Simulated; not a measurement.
Reactions of `C[N]([SiH3])[GaH2]`.

Program: an electronic-structure code. Geometries: PBE0-D4/def2-TZVP. ΔE: electronic, gas phase. CCSD(T)/CBS adds triple-zeta CCSD(T) − MP2 to the extrapolated MP2 energy (def2 sets, frozen cores). This one scheme is used for every species, atoms too. For atomizations the MP2-based limit and the directly extrapolated one differ by several kJ/mol either way, and by 10 to 25 for some Ge, Se and Sn compounds, so smaller differences from it don't rank the levels. DFT in def2-TZVPP. No spin–orbit coupling; open shells (•) take unrestricted orbitals. Spin–orbit coupling would lower the free atoms: a little for C, Si; clearly for Ga. def2 core potentials past Kr. For Ga, Ge, Mg, Sb, Se outer-core shells are correlated without core-valence functions, so the limit isn't a true one: a few kJ/mol of doubt a bond, and 10 to 20 or more in all where bonds break to atoms. Scalar relativity is left out up to krypton. One conformer a species, not always the lowest.

```csv
reaction,ωB97M-V (eV),PBE0-D4 (eV),r2SCAN-D4 (eV),CCSD(T)/CBS(def2) (eV)
`C[N]([SiH3])[GaH2]` + `[OH][SbH2]` → `[GaH2][O][SbH2]` + `CN[SiH3]`,-0.19,-0.16,-0.17,-0.14
`C[N]([SiH3])[GaH2]` + `C[CH]1[S][GeH2]1` → `[SiH3][CH]1[S][GeH2]1` + `C[N](C)[GaH2]`,0.74,0.70,0.73,0.75
`C[N]([SiH3])[GaH2]` + `C[O][Mg][OH]` → `C[O][Mg][O][SiH3]` + `C[NH][GaH2]`,-0.72,-0.70,-0.76,-0.76
`C[N]([SiH3])[GaH2]` → `C[NH][GaH2]` + `[SiH2]`,2.92,3.04,3.14,2.99
`C[N]([SiH3])[GaH2]` + `C[O][Al]([OH])[F]` → `[OH][Al]([F])[O][SiH3]` + `C[N](C)[GaH2]`,-0.91,-0.89,-0.94,-0.95
`C[N]([SiH3])[GaH2]` + CH₃NH₂ → `N[CH2][GaH2]` + `CN[SiH3]`,0.86,0.86,0.92,0.93
`C[N]([SiH3])[GaH2]` + `NCS` → `NCS[SiH3]` + `C[NH][GaH2]`,-0.04,-0.11,-0.10,-0.03
`C[N]([SiH3])[GaH2]` → C• + Ga• + 8 H• + N• + Si•,39.21,38.86,39.10,39.30
`C[N]([SiH3])[GaH2]` + `N=C(F)F` → `FC(F)=N[SiH3]` + `C[NH][GaH2]`,0.00,0.00,-0.03,0.03
`C[N]([SiH3])[GaH2]` + `NC[SeH]` → `NC[Se][SiH3]` + `C[NH][GaH2]`,-0.20,-0.27,-0.24,-0.19
```

Largest T1 diagnostic: 0.016, for `[GaH2][O][SbH2]`.

Wall-clock times of runs on species here (3 to 12 atoms): PBE0-D4/def2-TZVPP single point (21 runs), 0.25 to 5.5 s each; B97M-V/def2-TZVPP single point (19 runs), 0.65 to 11 s each; PBE0-D4/def2-TZVP relaxation (21 runs), 1.3 s to 2 min each; PBE0-D4/def2-TZVP vibrational analysis (19 runs), 0.9 s to 4 min each. They ran on 2 to 4 threads of various AMD EPYC, Arm Neoverse and Intel Xeon processors (where recorded). Some hosts were shared, and the program was a development build.
